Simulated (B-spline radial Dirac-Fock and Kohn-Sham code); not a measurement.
The computed values come from an atomic code on a B-spline grid: multi-electron Dirac-Fock with separately optimised hole states, Breit and Lamb-shift corrections added in first order. Free atoms and ions in their tabulated ground configurations, energies from the vacuum level.

Task: Order these levels by binding energy, lowest first.
A. Sr 2p3/2
B. Lu⁴⁺ 3p3/2
C. Gd⁵⁺ 3d3/2
D. Pu⁷⁺ 4d3/2
E. Es⁵⁺ 4d3/2
F. Sg⁶⁺ 4p1/2

Result: D (957.0 eV), E (1111.2 eV), C (1298.3 eV), A (1949.5 eV), B (2090.4 eV), F (2299.0 eV).
